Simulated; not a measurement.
ClGe2H5O, SMILES `[OH][GeH]([Cl])[GeH3]`. Charge 0, multiplicity 1.

```xyz
9

O     1.4114    1.6528   -0.1131
Ge    0.9935   -0.0352    0.2327
Cl    1.8452   -1.2661   -1.3373
Ge   -1.4026   -0.4277    0.1808
H     1.0975    1.9478   -0.9716
H     1.7517   -0.3534    1.5270
H    -1.9360    0.0551   -1.1752
H    -1.6757   -1.9281    0.3444
H    -2.0850    0.3547    1.3124
```

Q: What are the harmonic wavenumbers in cm⁻¹ at PBE0-D4/def2-TZVP (finite differences of forces, unscaled)? (Estimate.)

A: The calculation gave: 75, 88, 135, 172, 243, 274, 409, 456, 464, 685, 698, 727, 791, 876, 876, 940, 2154, 2166, 2172, 2175, 3889.

Q: Is this a minimum?

A: Yes, all 21 modes are real.

Q: Give the ideal-gas thermochemistry at 298.15 K and 1 bar (rigid rotor, harmonic oscillator; point group C1, symmetry number 1).

A: Zero-point energy 122.4 kJ/mol; H(298) − E = 145.9 kJ/mol; entropy 381.0 J/(mol·K), of which translation 175.0, rotation 120.7, vibration 85.2; G(298) − E = 32.3 kJ/mol. Modes under 100 cm⁻¹ are hindered rotations or soft bends, so the harmonic entropy is rough.

Q: And at 400, 500, 600, 800 and 1000 K?

A: 
| T (K) | H − E (kJ/mol) | S (J/mol/K) | G − E (kJ/mol) |
| --- | --- | --- | --- |
| 400 | 158.7 | 417.8 | -8.4 |
| 500 | 172.6 | 448.8 | -51.8 |
| 600 | 187.5 | 475.9 | -98.1 |
| 800 | 219.6 | 522.0 | -198.0 |
| 1000 | 253.8 | 560.2 | -306.3 |

Wall times of runs on this molecule (9 atoms): PBE0-D4/def2-TZVP relaxation, 63 s; PBE0-D4/def2-TZVP vibrational analysis, 2.8 min. They ran on 4 threads of Arm Neoverse V2. The hosts were shared, so the times are rough. The program was a development build.
